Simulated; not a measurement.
Isomers of C$_{7}$H$_{12}$, relaxed with PBE0-D4/def2-TZVP; electronic energies, one conformer each and not always the lowest. Functionals use def2-TZVPP; CBS adds triple-zeta CCSD(T) − MP2 to the MP2 limit of def2-TZVPP and def2-QZVPP.

Task: Order them by energy at frozen-core CCSD(T)/CBS, lowest first. (An estimate is asked.)
A. `CC1=CCCCC1`
B. `CCC#CCCC`
C. `C[C@@]12CCC[C@@H]1C2`
D. `CCC1=CCCC1`
E. `CC1=C(C)CCC1`
F. `C1C[C@H]2CC[C@@H]1C2`
G. `CCC1C=CCC1`

Result: F (0.0 kcal/mol), A (4.8 kcal/mol), E (6.1 kcal/mol), D (9.5 kcal/mol), G (11.2 kcal/mol), C (15.1 kcal/mol), B (36.3 kcal/mol).

Task: How do B3LYP, PBE-D4, HF/CBS(def2), r2SCAN-D4 place them (kcal/mol, against `C1C[C@H]2CC[C@@H]1C2`)? (An estimate is asked.)

Result: The calculation gave: 
```json
{"isomer": "`CC1=CCCCC1`", "B3LYP": "-2.1", "PBE-D4": "3.3", "HF/CBS(def2)": "-1.3", "r2SCAN-D4": "3.1"}
{"isomer": "`C[C@@]12CCC[C@@H]1C2`", "B3LYP": "11.1", "PBE-D4": "12.4", "HF/CBS(def2)": "12.5", "r2SCAN-D4": "12.5"}
{"isomer": "`CCC1C=CCC1`", "B3LYP": "5.0", "PBE-D4": "10.7", "HF/CBS(def2)": "5.3", "r2SCAN-D4": "10.7"}
{"isomer": "`CCC1=CCCC1`", "B3LYP": "2.2", "PBE-D4": "7.9", "HF/CBS(def2)": "2.8", "r2SCAN-D4": "8.2"}
{"isomer": "`CC1=C(C)CCC1`", "B3LYP": "-1.6", "PBE-D4": "3.3", "HF/CBS(def2)": "0.2", "r2SCAN-D4": "3.9"}
{"isomer": "`CCC#CCCC`", "B3LYP": "24.8", "PBE-D4": "36.4", "HF/CBS(def2)": "25.0", "r2SCAN-D4": "36.2"}
```

B3LYP here is the variant with VWN-RPA as its local correlation; programs differ in this.

Wall times of runs on species here (19 atoms): PBE-D4/def2-TZVPP single point (7 runs), 3.5 to 37 s each; r2SCAN-D4/def2-TZVPP single point (7 runs), 4.1 to 24 s each; MP2/def2-QZVPP single point (7 runs), 7 to 16 s each; PBE0-D4/def2-TZVP relaxation (7 runs), 12 to 38 s each. They ran on one NVIDIA H100 GPU, with 2 threads of AMD EPYC 7R13. The hosts and some GPUs were shared, so the times are rough. The program was a development build.
